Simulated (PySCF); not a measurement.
NMR data simulated for an unnamed compound:

$^{1}$H NMR (400 MHz, computed): δ 7.74 (d, 1H), 7.53 (d, 1H), 7.31 (d, 1H), 6.91 (m, 1H), 6.78 (m, 1H), 5.76 (m, 1H).

$^{13}$C{$^{1}$H} NMR (computed): δ 160.9 (CH), 157.3 (CH2), 146.7 (CH), 143.6 (CH), 120.9 (C), 120.4 (C), 84.1 (CH).

Calculated, not measured (PySCF): NMR shieldings at PBE0/pcSseg-1/GIAO, coordinates at the GFN2-xTB level. No solvent model, relativity neglected, a single conformation.

References, each an isolated molecule treated in the same way: TMS for $^{1}$H (σ = 31.72 ppm) and $^{13}$C (σ = 186.93 ppm).

Which of these does the molecule contain: a heteroaromatic ring, a nitrile, an S-methyl group, a non-aromatic C=C double bond, a CF3 group?

Answers


- A heteroaromatic ring: no.
- A nitrile: yes (δC 120.4).
- An S-methyl group: no.
- A non-aromatic C=C double bond: yes.
- A CF3 group: no.

The data belong to SMILES N#CC1=C[C@H](N=C)C=C1, C₇H₆N₂; they needn't prove each group on their own.

Carbon signals by region: 1 in the far downfield region (above 160 ppm), 5 in the sp2 and nitrile region (100–160 ppm), 1 at 50–100 ppm. Above 160 ppm: 160.9, alkene CH.

Shifts are as computed. Against solution values, carbons near 30 ppm lie about +3 ppm off and those near 130 ppm about +5 ppm. Of 1211 compounds with measured shifts, 218 miss one by over three times the rms of a fit or turn the order of signals round; such compounds aren't used in these exercises. No couplings were computed; multiplicities are counted from neighbouring protons, with m where these are inequivalent, close in shift, in a saturated or five-membered ring or joined by F or P, and br s for small geminal =CH2 splittings.

Timing: the PBE0/pcSseg-1 NMR shielding run behind this (15 atoms in its input) needed 22 s of wall time on one thread (processor not recorded).
